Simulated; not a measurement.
H2Sb, charge +1, singlet, geometry from GFN2-xTB (a state made from the parent by changing its charge) (core potentials on Sb); BHLYP/def2-SVPD.

Here is a job for the program.
Input:
```yaml
crystal:
  periodic: [false, false, false]
  atoms:
    - {symbol: Sb, position_ang: [0.00091529, 0.04574701, 0.00212934]}
    - {symbol: H, position_ang: [-1.22925300, -1.14346040, -0.03197396]}
    - {symbol: H, position_ang: [1.18257339, -1.18963699, -0.07662236]}
basis:
  gaussian:
    orbitals: def2-SVPD
hamiltonian:
  xc: {name: BHLYP}
total_charge: 1
```

**Question.** Predict the main parts of the log of this run.

**Answer.** 
```
Functional definition: BHLYP
573 factors; integrals over basis functions are off by at most 3.8e-4 eV
mean field evaluation 1: about -6558.3848 eV, gradient 7.9e0 eV
mean field evaluation 2: about -6558.5968 eV, gradient 2.6e0 eV
mean field evaluation 4: about -6558.6214 eV, gradient 3.7e-1 eV
mean field evaluation 8: about -6558.6214 eV, gradient 1.2e-3 eV
mean field -6558.62144853 eV, -241.0248926404 hartree, gradient 1.3e-5 eV, S^2 0.000000; 0 other end points of the search recorded, 0 dependent functions left out
reference -6558.62156496 eV, -241.0248969189 hartree; 12, 12 occupied and 36, 36 virtual orbitals, 573 factors
Total energy: -6558.62156496 eV, -241.0248969189 hartree
```
